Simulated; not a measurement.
Consider the ligand exchange at the Si–C bond: `NC(F)[SiH3]` + `[NH2][Sn][OH]` → `[NH2][Sn][O][SiH3]` + `NCF`.

Gas-phase electronic energies from the program, PBE0-D4/def2-TZVP geometries. CCSD(T)/CBS adds triple-zeta CCSD(T) − MP2 to the extrapolated MP2 energy (def2 sets, frozen cores). DFT in def2-TZVPP. B3LYP here is the variant with VWN-RPA as its local correlation; programs differ in this. HSE06 is defined as in plane-wave codes. def2 core potentials past Kr. For Sn outer-core shells are correlated without core-valence functions, which leaves a few kJ/mol of doubt a bond. One conformer a species, not always the lowest.

`NC(F)[SiH3]`:

Z-matrix (Å, degrees):
```
C
F 1 1.424
Si 1 1.905 2 107.5
N 1 1.404 2 112.9 3 -123.3
H 1 1.095 2 104.9 3 118.2
H 3 1.484 1 110.0 2 45.0
H 3 1.488 1 108.0 2 -75.0
H 3 1.485 1 109.4 2 165.8
H 4 1.010 1 113.5 2 64.1
H 4 1.011 1 113.8 2 -62.9
```

`[NH2][Sn][OH]`:

Z-matrix (Å, degrees):
```
N
Sn 1 2.022
H 1 1.010 2 126.2
H 1 1.009 2 123.1 3 -180.0
O 2 1.984 1 96.6 3 -0.1
H 5 0.960 2 116.5 1 -0.1
```

`[NH2][Sn][O][SiH3]`:

Cartesian coordinates in Å:
```
N -1.897 -0.642 0.478
Sn -1.678 -0.038 -1.428
O 0.249 0.424 -1.250
Si 1.500 0.462 -0.215
H -1.155 -0.643 1.164
H -2.761 -0.985 0.868
H 1.122 -0.042 1.142
H 2.003 1.854 -0.049
H 2.617 -0.389 -0.710
```

`NCF`:

Cartesian coordinates in Å:
```
N 0.827 -0.038 -0.335
C -0.544 -0.068 -0.042
F -0.853 0.362 1.260
H 1.216 0.894 -0.296
H 1.368 -0.657 0.253
H -1.089 0.594 -0.717
H -0.924 -1.088 -0.122
```

Question: Is it downhill or uphill in electronic energy at CCSD(T)/CBS, and by how much? (Estimate.)

Answer: the program gave: Downhill: ΔE = -137.8 kJ/mol.

Question: What do these levels give: HSE06-D4, ωB97X-V, B2PLYP, PBE-QIDH, BLYP, PBE0, B3LYP, r2SCANh, MP2/def2-SVP, CCSD/def2-SVP, SCS-MP2/def2-TZVPP, CCSD(T)/def2-TZVPP? (Estimate.)

Answer: The calculation gave: HSE06-D4 -128.8, ωB97X-V -133.4, B2PLYP -139.4, PBE-QIDH -138.3, BLYP -127.4, PBE0 -127.5, B3LYP -135.0, r2SCANh -134.3, MP2/def2-SVP -142.3, CCSD/def2-SVP -141.2, SCS-MP2/def2-TZVPP -145.8, CCSD(T)/def2-TZVPP -139.5 kJ/mol.

Largest T1 diagnostic among the species: 0.017.

In def2-TZVPP, CCSD(T) changes the Hartree–Fock value by +21.9 kJ/mol (the triples alone add +3.0 kJ/mol) and MP2 changes it by +18.5 kJ/mol. From r2SCAN to r2SCAN0 (25 % exact exchange), in def2-TZVPP and without D4, ΔE moves by −5.6 kJ/mol.

Wall-clock times of runs on species here (6 to 10 atoms): PBE0-D4/def2-TZVPP single point (4 runs), 0.95 to 4.2 s each; CCSD(T)/def2-SVP single point (4 runs), 0.75 to 4.7 s each; wB97X-V/def2-TZVPP single point (4 runs), 2.9 to 11 s each; PBE0-D4/def2-TZVP relaxation (4 runs), 8 to 60 s each; PBE0-D4/def2-TZVP vibrational analysis (4 runs), 26 s to 2.5 min each; CCSD(T)/def2-TZVPP single point (4 runs), 13 s to 2.2 min each. They ran on 2 to 4 threads of Arm Neoverse V1 or Arm Neoverse V2. The hosts were shared, so the times are rough. The program was a development build.
